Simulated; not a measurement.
## Telling isomers of CH3AlBrFSi apart by their spectra

These gas-phase data were calculated for one isomer of CH3AlBrFSi at PBE0-D3(BJ)/def2-SVP (harmonic, unscaled wavenumbers; equilibrium rotational constants with average atomic masses):

```
rotational constants            : 2.252, 1.192, 0.7795 GHz
all wavenumbers above 1500 cm⁻¹ : 3190, 2293, 2259
```

Candidates:

(1) `[F][Al]([Br])[CH]=[SiH2]`, a singlet
(2) `C=[SiH][Al]([F])[Br]`, a singlet

Which structure fits?

Candidate (1). 2 modes lie between 2000 and 2380 cm⁻¹, one for each Si–H bond, while (2) has 1.

The same quantities for all candidates:

```
     rotational constants (GHz)  wavenumbers above 1500 cm⁻¹  E above the lowest, PBE0-D3(BJ)/def2-SVP (kcal/mol)
(1)        2.252, 1.192, 0.7795             3190, 2293, 2259                                                  0.0
(2)        2.403, 1.093, 0.7513             3271, 3164, 2253                                                  4.2
```

Harmonic stretches to hydrogen usually lie a few per cent above observed fundamentals. Each candidate is one conformer. Programs: an electronic-structure code.

Cost: 4 timed runs behind this (inputs of 8 atoms) needed 12 to 68 s of wall time each, on 2 threads of Intel Xeon 6975P-C (Granite Rapids). Launch command: `dft run input.yaml --threads 2 --pin off --max-ram 4350MiB --events-out events.jsonl --progress --plain --runs-dir runs`. The hosts were shared, and the program was a development build.
